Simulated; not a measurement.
Reaction (substitution at a C–Si bond): `FC[SiH2]Br` + `C=C(O)S` → `C=C(O)SCF` + `[SiH3]Br`

Gas-phase electronic energies from the program, PBE0-D4/def2-TZVP geometries. CBS: MP2 limit from def2 TZ/QZ plus the TZ coupled-cluster correction, frozen cores. DFT in def2-TZVPP. B3LYP here is the variant with VWN-RPA as its local correlation; programs differ in this. For Br outer-core shells are correlated without core-valence functions, which leaves a few kJ/mol of doubt a bond. Scalar relativity is left out up to krypton. Each species was taken in one conformer, which may not be the lowest.

```
             level  ΔE (kJ/mol)  difference from CCSD(T)/CBS
            PBE-D4          7.8                         -4.4
         r2SCAN-D4          7.6                         -4.6
           PBE0-D4         10.1                         -2.1
          B3LYP-D4         11.0                         -1.2
           ωB97X-V          9.7                         -2.5
           ωB97M-V         11.4                         -0.8
               PBE          9.1                         -3.1
              PBE0         11.2                         -1.0
             B3LYP         12.9                          0.7
     HF/def2-TZVPP         16.5                          4.3
SCS-MP2/def2-TZVPP         10.5                         -1.7
   CCSD/def2-TZVPP         14.1                          1.9
SCS-MP2/def2-QZVPP         11.3                         -0.9
      HF/CBS(def2)         17.0                          4.8
     MP2/CBS(def2)         10.1                         -2.1
    CCSD/CBS(def2)         15.0                          2.8
       CCSD(T)/CBS         12.2                            0
```

Largest T1 diagnostic among the species: 0.013.

In def2-TZVPP, CCSD(T) changes the Hartree–Fock value by −5.2 kJ/mol (the triples alone add −2.8 kJ/mol) and MP2 changes it by −7.3 kJ/mol.

CCSD(T)/CBS has its own doubt, a few kJ/mol and more with outer-core shells, so smaller differences from it don't rank the levels.

Wall times of runs on species here (5 to 11 atoms): PBE-D4/def2-TZVPP single point (4 runs), 0.8 to 2.7 s each; r2SCAN-D4/def2-TZVPP single point (4 runs), 1.8 to 5.5 s each; wB97X-V/def2-TZVPP single point (4 runs), 2.5 to 8 s each; MP2/def2-QZVPP single point (3 runs), 15 to 19 s each; CCSD(T)/def2-TZVPP single point (4 runs), 6.5 s to 2.3 min each; PBE0-D4/def2-TZVP vibrational analysis (3 runs), 20 s to 1.7 min each. They ran on 2 to 4 threads of Arm Neoverse V1 or Intel Xeon Platinum 8488C. The hosts were shared, and the program was a development build.
